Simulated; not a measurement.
Input (B3LYP-D3(BJ)/def2-TZVP):

Input:
```yaml
crystal:
  periodic: [false, false, false]
  atoms:
    - {symbol: N, position_ang: [1.18377193, -0.58489028, -0.38170993]}
    - {symbol: Si, position_ang: [-0.30819609, 0.00913650, -0.01316848]}
    - {symbol: H, position_ang: [1.96857369, -0.11221444, 0.06641864]}
    - {symbol: H, position_ang: [-0.82441262, -0.00998254, 1.42875470]}
    - {symbol: H, position_ang: [-1.32567654, -0.80019241, -0.75551247]}
    - {symbol: H, position_ang: [-0.68375301, 1.45299936, -0.35947915]}
basis:
  gaussian:
    orbitals: def2-TZVP
hamiltonian:
  xc: b3lyp
  dispersion: d3bj
total_charge: -1
relax: {f_tol: 0.002, max_steps: 150}
```

End of the output:

```
integrals: 0.02 GiB planned
592 factors; their error is unknown
mean field: 0.21 GiB planned
mean field evaluation 64: about -9434.5110 eV, gradient 1.0e-2 eV
mean field -9434.51096378 eV, -346.7118829776 hartree, gradient 2.9e-5 eV, S^2 0.000000; 1 other end points of the search recorded, 0 dependent functions left out
the calculation of the forces begins
reference -9434.51120374 eV, -346.7118917960 hartree; 13, 13 occupied and 79, 79 virtual orbitals, 592 factors
Total energy: -9434.65310882 eV, -346.7171067114 hartree
Atom 0 at     1.208397    -0.587316    -0.381917 Å, force     0.000082    -0.000000     0.000009 eV/Å
Atom 1 at    -0.296957     0.003138    -0.017214 Å, force    -0.000261    -0.000182    -0.000188 eV/Å
Atom 2 at     1.979578    -0.104453     0.073792 Å, force     0.000112     0.000020     0.000028 eV/Å
Atom 3 at    -0.830451    -0.019919     1.424161 Å, force     0.000011     0.000010     0.000082 eV/Å
Atom 4 at    -1.360829    -0.783689    -0.744649 Å, force     0.000039     0.000071     0.000068 eV/Å
Atom 5 at    -0.689432     1.447095    -0.368871 Å, force     0.000017     0.000081     0.000000 eV/Å
Dipole moment:    -0.112502     0.239050     0.186736 e Å
```
